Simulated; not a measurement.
Values are calculated unless marked as measured or tabulated.
Th59+, configuration [Ar] 3d10 4s2 4p1.

Level of theory: Dirac Kohn-Sham, exchange-only PBE, spin-unpolarised, spherical densities, finite nucleus; open shells fill j = l - 1/2 first; Fermi nuclear charge, rms radius 5.7848 fm (a radial shooting solver on a logarithmic mesh with Libxc functionals).

Energy parts (hartree):
part                   energy
total             -23635.5573
kinetic            29119.1561
electron-nucleus  -56340.3576
Hartree             3905.5279
exchange            -319.8837

Orbitals (lengths in bohr, moments of r in powers of bohr; r(max) is where P^2 peaks):
| orbital | occ. | eigenvalue (hartree) | <1/r> | <r^2> | <r> | r(max) |
|---|---|---|---|---|---|---|
| 1s1/2 | 2 | -4160.197 | 117.8 | 0.0002787 | 0.01411 | 0.008453 |
| 2s1/2 | 2 | -874.3952 | 29.72 | 0.004103 | 0.05836 | 0.05016 |
| 2p1/2 | 2 | -848.5160 | 29.69 | 0.002835 | 0.04735 | 0.03597 |
| 2p3/2 | 4 | -721.7928 | 22.27 | 0.003992 | 0.05725 | 0.04462 |
| 3s1/2 | 2 | -308.2462 | 11.05 | 0.02567 | 0.1494 | 0.1402 |
| 3p1/2 | 2 | -296.7382 | 10.96 | 0.02299 | 0.1402 | 0.1297 |
| 3p3/2 | 4 | -266.4448 | 9.011 | 0.02853 | 0.1568 | 0.1464 |
| 3d3/2 | 4 | -248.4974 | 8.889 | 0.02126 | 0.1350 | 0.1124 |
| 3d5/2 | 6 | -242.1653 | 8.485 | 0.02271 | 0.1399 | 0.1168 |
| 4s1/2 | 2 | -151.9130 | 5.382 | 0.09850 | 0.2955 | 0.2941 |
| 4p1/2 | 1 | -146.8469 | 5.310 | 0.09554 | 0.2898 | 0.2878 |
| 4p3/2 | 0 | -136.2853 | 4.623 | 0.1113 | 0.3132 | 0.3132 |

The highest occupied level is 4p1/2 at -3995.9 eV. The density falls to 0.001 e/bohr^3 at r = 0.74 bohr. For comparison, the ionisation energy in NIST's Atomic Spectra Database is 4025 eV (theoretical). In exact Kohn-Sham theory the highest level is minus the ionisation energy, but local and semilocal functionals leave it too shallow, through self-interaction and a potential that decays too fast; potentials with the right tail come closer. Summed over all electrons, <r^2> = 0.7557 bohr^2, which gives a Langevin (diamagnetic) susceptibility term of -0.599 x 10^-6 cm^3/mol. The electron density at the nucleus is 5.226e+06 e/bohr^3.

Beside tabulated values, note that spin-unpolarised runs miss the spin-polarisation part of the exchange energy of open shells.

The calculation behind this needed 0.07 s of wall time on one thread (processor not recorded).
